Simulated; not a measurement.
The uranium ion U2+, configuration [Rn] 5f4.

All-electron calculation, Dirac Kohn-Sham, LDA (Slater exchange, Perdew-Wang correlation), spin-unpolarised, spherical densities, finite nucleus; open shells are shared between the two j in proportion to 2j + 1; Fermi nuclear charge, rms radius 5.8571 fm. Program: a radial shooting solver on a logarithmic mesh with Libxc functionals.

Energy parts (hartree):
total: -28050.1609
kinetic: 34285.8459
electron-nucleus: -72312.9205
Hartree: 10441.0523
exchange-correlation: -464.1386

Orbitals (lengths in bohr, moments of r in powers of bohr; <r^-3> diverges for s and p1/2; r(max) is where P^2 peaks):
orbital     occ.  eigenvalue (hartree)    r(max)  <r^-3>   <1/r>      <r>  small-component weight
1s1/2          2             -4247.116  0.008138       -   122.3  0.01367                1.27e-01
2s1/2          2             -793.6057   0.04861       -   30.94  0.05659                3.00e-02
2p1/2          2             -766.3293   0.03465       -   30.94  0.04578                3.02e-02
2p3/2          4             -625.8451   0.04358   35310   22.78  0.05600                2.55e-02
3s1/2          2             -200.5560    0.1372       -   11.26   0.1473                1.03e-02
3p1/2          2             -187.9271    0.1269       -   11.18   0.1383                1.03e-02
3p3/2          4             -155.5661    0.1446    8754   9.026   0.1567                8.89e-03
3d3/2          4             -135.1607    0.1112    1559   8.933   0.1351                8.78e-03
3d5/2          6             -128.5866    0.1159    1200   8.497   0.1405                8.44e-03
4s1/2          2             -51.29645    0.3053       -   4.830   0.3204                3.73e-03
4p1/2          2             -45.56961    0.3010       -   4.725   0.3184                3.64e-03
4p3/2          4             -37.12425    0.3356    2308   3.980   0.3551                3.10e-03
4d3/2          4             -27.89117    0.3233   385.6   3.802   0.3518                2.90e-03
4d5/2          6             -26.33685    0.3332   288.7   3.648   0.3628                2.77e-03
4f5/2          6             -14.19083    0.2831   71.18   3.382   0.3521                2.43e-03
4f7/2          8             -13.78591    0.2875   66.61   3.325   0.3576                2.38e-03
5s1/2          2             -11.65461    0.6342       -   2.146   0.6680                1.20e-03
5p1/2          2              -9.42113    0.6522       -   2.035   0.6947                1.11e-03
5p3/2          4              -7.41399    0.7248   545.8   1.757   0.7749                9.25e-04
5d3/2          4              -4.12952    0.7846   74.82   1.531   0.8705                7.30e-04
5d5/2          6              -3.83348    0.8088   55.14   1.473   0.8994                6.90e-04
6s1/2          2              -2.13326     1.358       -  0.8948    1.487                2.85e-04
6p1/2          2              -1.49755     1.486       -  0.7888    1.668                2.25e-04
6p3/2          4              -1.18068     1.689   82.39  0.6740    1.910                1.72e-04
7s1/2          0              -0.52468     3.241       -  0.3556    3.560                5.27e-05
5f5/2    1.71429              -0.51178     1.069   5.360  0.8941    1.519                2.78e-04
6d3/2          0              -0.49887     2.319   5.835  0.4533    2.781                7.64e-05
5f7/2    2.28571              -0.48326     1.092   4.823  0.8663    1.571                2.63e-04
6d5/2          0              -0.47623     2.416   4.198  0.4348    2.889                7.04e-05

The highest occupied level is 5f7/2 at -13.150 eV. The configuration is held as typed, so some empty levels lie below it. The electron density at the nucleus is 6.108e+06 e/bohr^3. The density falls to 0.001 e/bohr^3 at r = 3.86 bohr. Summed over all electrons, <r^2> = 58.46 bohr^2, which gives a Langevin (diamagnetic) susceptibility term of -46.3 x 10^-6 cm^3/mol.

Timing: the calculation behind this took 0.23 s (wall time) on one thread (processor not recorded).
